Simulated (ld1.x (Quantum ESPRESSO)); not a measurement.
**PBEsol PAW dataset for Sn (Z = 50), fully relativistic all-electron reference.**

```json
{"Element": "Sn (Z = 50)", "Generator": "ld1.x (Quantum ESPRESSO) 7.5", "Type": "PAW", "Functional": "PBEsol", "Relativity": "fully relativistic", "Frozen core": "[Kr] 4d10", "Valence charge": "4", "Reference configuration": "5s2 5p2", "Partial waves": "5s (bound): rc 1.05 bohr; 5s channel at 1.45 Ry: rc 1.05 bohr; 5p (bound): rcut 1.90, rcutus 2.55 bohr; 5p channel at 5 Ry: rcut 1.90, rcutus 2.55 bohr; 5d channel at 0.35 Ry: rcut 2.00, rcutus 2.45 bohr", "Local potential": "all-electron potential smoothed inside 2.50 bohr (lloc = -2)", "Core correction": "Bessel-smoothed model core inside 0.90 bohr", "Augmentation charge": "BESSEL, radius 0.85 bohr"}
```

Open shells are filled in proportion to 2j + 1 (rel_dist='average').

(1) Does this generation succeed?

## Answers

(1) No. ld1.x (Quantum ESPRESSO) 7.5 stopped with "invmat: error in DGETRF": a PAW channel has rcut = rcutus, so it is not pseudised and its block of the matrix B = ⟨φ|χ⟩ is zero.

Time and hardware: the calculation behind this lasted 0.16 s of wall time on one thread (processor not recorded).
